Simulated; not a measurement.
Reaction (formal exchange of groups at a B–N bond): `BN=C` + `CB(C)CO` → `BCB(C)C` + `C=NO`

Gas-phase electronic energies from the program, PBE0-D4/def2-TZVP geometries. CCSD(T)/CBS is the MP2 limit (def2-TZVPP, def2-QZVPP) plus CCSD(T) − MP2 in def2-TZVPP, frozen cores. This one scheme is used for every species. DFT in def2-TZVPP. B3LYP here is the variant with VWN-RPA as its local correlation; programs differ in this. One conformer a species, not always the lowest.

| species | B3LYP energy (Eh) |
| --- | --- |
| `BN=C` | -120.16165 |
| `CB(C)CO` | -219.91448 |
| `BCB(C)C` | -170.11684 |
| `C=NO` | -169.89139 |

**Question.** Work out ΔE.

**Answer.** ΔE = (-170.11684) + (-169.89139) − (-120.16165) − (-219.91448) = 0.06790 Eh = +1.85 eV. CCSD(T)/CBS gives +1.73 eV.

Largest T1 diagnostic among the species: 0.016.

In def2-TZVPP, CCSD(T) changes the Hartree–Fock value by −0.14 eV (the triples alone add −0.03 eV) and MP2 changes it by −0.10 eV.

Wall-clock times of runs on species here: CCSD(T)/def2-TZVPP single point (4 runs), 5.5 s to 15 min each. They ran on 2 to 4 threads of Arm Neoverse N1 or Arm Neoverse V1. Shared hosts; development build.
